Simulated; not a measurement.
Reaction (cleavage of the Ga–Si bond): `[CH3][Ga]([SiH3])[SH]` + HBr → `[CH3][Ga]([SH])[Br]` + SiH₄

Program: an electronic-structure code. Geometries: PBE0-D4/def2-TZVP. ΔE: electronic, gas phase. CBS: MP2 limit from def2 TZ/QZ plus the TZ coupled-cluster correction, frozen cores. This one scheme is used for every species. Functionals use def2-TZVPP. For Br, Ga outer-core shells are correlated without core-valence functions, which leaves a few kJ/mol of doubt a bond. Scalar relativity is left out up to krypton. Each species was taken in one conformer, which may not be the lowest.

CCSD(T)/CBS gives -120.5 kJ/mol.

(1) Another level gave -106.2 kJ/mol. Which?
A. HF/def2-TZVPP
B. SCS-MP2/def2-TZVPP
C. PBE-D4/def2-TZVPP
D. CCSD/def2-TZVPP

Largest T1 diagnostic among the species: 0.013.

## Answers

(1) C. PBE-D4 -106.2, SCS-MP2/def2-TZVPP -130.5, CCSD/def2-TZVPP -123.0, HF/def2-TZVPP -148.5 kJ/mol.

In def2-TZVPP, CCSD(T) changes the Hartree–Fock value by +27.7 kJ/mol (the triples alone add +2.2 kJ/mol) and MP2 changes it by +19.2 kJ/mol. From PBE to PBE0 (25 % exact exchange), in def2-TZVPP and without D4, ΔE moves by −7.9 kJ/mol.

CCSD(T)/CBS has its own doubt, a few kJ/mol and more with outer-core shells, so smaller differences from it don't rank the levels.

Wall times of runs on species here (2 to 11 atoms): PBE-D4/def2-TZVPP single point (4 runs), 0.55 to 2.8 s each; CCSD(T)/def2-TZVPP single point (4 runs), 0.89 s to 2.3 min each. They ran on 2 to 4 threads of various AMD EPYC, Arm Neoverse and Intel Xeon processors (where recorded). Some hosts were shared, so the times are rough. The program was a development build.
